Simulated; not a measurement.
The manganese ion Mn+, configuration [Ar] 3d5 4s1 (the NIST ground configuration).

Method: scalar-relativistic Kohn-Sham, MS2 meta-GGA, spin-polarised, spherical densities, finite nucleus; open shells are filled with parallel spins first; meta-GGA in the generalised Kohn-Sham scheme; Fermi nuclear charge, rms radius 3.7057 fm; computed with a radial shooting solver on a logarithmic mesh with Libxc functionals.

Energy parts (hartree):
| part | energy |
|---|---|
| total | -1158.38968 |
| kinetic | 1171.21879 |
| electron-nucleus | -2758.33321 |
| Hartree | 480.91924 |
| exchange-correlation | -52.19449 |

Orbitals (lengths in bohr, moments of r in powers of bohr; r(90%) holds 90 % of the orbital's charge):
orbital	occ.	eigenvalue (hartree)	<r^2>	r(90%)
1s up	1	-237.0864	0.004980	0.109
1s down	1	-237.0840	0.004980	0.109
2s up	1	-27.88285	0.09174	0.432
2s down	1	-27.82176	0.09126	0.431
2p up	3	-23.54558	0.07523	0.405
2p down	3	-23.48704	0.07477	0.404
3s up	1	-3.61606	0.8298	1.27
3s down	1	-3.41278	0.8384	1.28
3p up	3	-2.41417	0.9581	1.39
3p down	3	-2.19893	0.9721	1.40
3d up	5	-0.60162	1.794	2.03
3d down	0	-0.37505	2.111	2.23
4s up	1	-0.46340	8.564	4.07

The highest occupied level is 4s up at -12.610 eV. Summed over all electrons, <r^2> = 25.64 bohr^2, which gives a Langevin (diamagnetic) susceptibility term of -20.3 x 10^-6 cm^3/mol. For comparison, the ionisation energy in NIST's Atomic Spectra Database is 15.640 eV (measured). In exact Kohn-Sham theory the highest level is minus the ionisation energy, but local and semilocal functionals leave it too shallow, through self-interaction and a potential that decays too fast; potentials with the right tail come closer. The electron density at the nucleus is 1.326e+04 e/bohr^3 (large components only). Spin moment in Bohr magnetons: 6. The density falls to 0.001 e/bohr^3 at r = 3.89 bohr. The spin density at the nucleus is 5.381 e/bohr^3 (1s -0.031, 2s -2.694, 3s 1.510, 4s 6.597).

Cost: the run behind this took 0.14 s on one thread (processor not recorded).
